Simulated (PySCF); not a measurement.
Species: C2H4Cl3FSi.
Bonds: F1–Si2, Si2–C3, C3–Cl4, C3–Cl5, C3–C6, C6–Cl7. Hydrogens: H8, H9 on Si2; H10, H11 on C6.

Theory: TDDFT CAM-B3LYP/def2-SVPD, vertical, gas phase, core orbitals frozen in the response in PySCF. Isolated species at its GFN2-xTB geometry (one conformer only). Torsions of this conformer, `[F:1][SiH2:2][C:3]([Cl:4])([Cl:5])[CH2:6][Cl:7]`: F1–Si2–C3–Cl4 169°, Si2–C3–C6–Cl7 51°.

Computed states:

```
state  E (eV)       f
   S1    6.69  0.0051
   S2    6.89  0.0001
   S3    7.05   0.016
   S4    7.29  0.0091
   S5    7.41  0.0024
   S6    7.56  0.0037
   S7    7.64  0.0030
   S8    7.85   0.024
```

Each state is given a Gaussian of 0.4 eV full width at half maximum, with ε(max) = 2.175×10⁸ f / Δν̃ (Δν̃ the width in cm⁻¹). The width is an assumption, not a result. The curve ends short of the highest state used, and states not computed would add to its high-energy end.

(1) Give the broadened spectrum and its maxima.

(2) On this curve, what absorbance would a 10⁻⁵ mol/L sample give at 193 nm over a 1 cm path?

(3) Coming from long wavelengths, where does ε first pass 100 L mol⁻¹ cm⁻¹?

Results:

(1) 
```csv
E (eV),ε (L mol⁻¹ cm⁻¹)
6.09,1
6.12,1
6.16,3
6.19,4
6.22,7
6.26,14
6.29,21
6.32,32
6.36,52
6.39,72
6.42,97
6.46,139
6.49,175
6.52,216
6.56,272
6.59,316
6.62,360
6.65,403
6.69,461
6.72,508
6.75,559
6.79,640
6.82,712
6.85,796
6.89,922
6.92,1024
6.95,1126
6.99,1252
7.02,1332
7.05,1395
7.09,1446
7.12,1460
7.15,1454
7.19,1420
7.22,1381
7.25,1334
```

Maxima: 174 nm (7.13 eV), ε about 1500, made up of S3 (69%) and S4 (26%) (ε in L mol⁻¹ cm⁻¹; maxima over ε = 5, shares over 10%).

(2) 193 nm is 6.424 eV, where ε is about 100 L mol⁻¹ cm⁻¹, so A = ε c l ≈ 0.001 (Beer–Lambert, with the gas-phase spectrum and the assumed width).

(3) At about 193 nm (6.42 eV), 0.27 eV below S1.

Time and hardware: the TDDFT CAM-B3LYP/def2-SVPD run behind this (11 atoms in its input) took 80 s (wall time) on one thread of Arm Neoverse N1, with a peak memory of 0.9 GiB. The host was shared with other jobs.
